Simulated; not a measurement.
All-electron atom: Bh V in [Rn] 5f14 6d2.75 7p0.25 (fractional occupations, a model configuration).

Calculated with a radial shooting solver on a logarithmic mesh with Libxc functionals: Dirac Kohn-Sham, exchange-only PBE, spin-unpolarised, spherical densities, finite nucleus; open shells fill j = l - 1/2 first; Fermi nuclear charge, rms radius 5.97 fm (estimated from 0.836 A^(1/3) + 0.57 fm).

Energy parts (eV):
part                   energy
total             -1136962.32
kinetic            1547198.97
electron-nucleus  -3074568.28
Hartree             407619.41
exchange            -17212.42

Orbitals (lengths in bohr, moments of r in powers of bohr; <r^-3> diverges for s and p1/2):
orbital  occ.  eigenvalue (eV)  <r^-3>   <1/r>      <r^2>
1s1/2       2        -169289.3       -   166.1  0.0001652
2s1/2       2        -33674.43       -   43.79   0.002367
2p1/2       2        -32734.47       -   44.12   0.001554
2p3/2       4        -24343.82   62090   27.22   0.002704
3s1/2       2        -8927.259       -   15.53    0.01551
3p1/2       2        -8475.242       -   15.52    0.01364
3p3/2       4        -6468.056   16500   11.02    0.01962
3d3/2       4        -5759.131    2980   10.92    0.01443
3d5/2       6        -5396.792    2063   10.19    0.01597
4s1/2       2        -2505.013       -   6.637    0.07006
4p1/2       2        -2287.789       -   6.549    0.06836
4p3/2       4        -1726.728    4726   5.014    0.09295
4d3/2       4        -1386.912   827.3   4.845    0.08906
4d5/2       6        -1292.041   553.5   4.584    0.09624
4f5/2       6        -844.7954   148.0   4.362    0.08407
4f7/2       8        -817.4470   135.2   4.265    0.08728
5s1/2       2        -644.0623       -   3.048     0.2768
5p1/2       2        -549.8677       -   2.942     0.2901
5p3/2       4        -395.5731    1291   2.346     0.3935
5d3/2       4        -258.1241   199.7   2.134     0.4567
5d5/2       6        -235.7744   130.6   2.027     0.4960
5f5/2       6         -78.3103   23.15   1.599     0.7890
5f7/2       8         -74.2080   20.64   1.555     0.8317
6s1/2       2        -137.0451       -   1.309      1.236
6p1/2       2        -105.8050       -   1.194      1.455
6p3/2       4         -77.5296   221.7  0.9452      2.116
6d3/2    2.75         -42.6143   21.35  0.7114      3.625
6d5/2       0         -40.2840   13.50  0.6728      4.000
7p1/2    0.25         -32.6246       -  0.4702      8.169
7p3/2       0         -27.8069   41.13  0.4021      10.92

The highest occupied level is 7p1/2 at -32.625 eV. The configuration is held as typed, so some empty levels lie below it. The density falls to 0.001 e/bohr^3 at r = 3.54 bohr. Summed over all electrons, <r^2> = 47.85 bohr^2, which gives a Langevin (diamagnetic) susceptibility term of -37.9 x 10^-6 cm^3/mol.

The calculation behind this needed 0.22 s of wall time on one thread (processor not recorded).
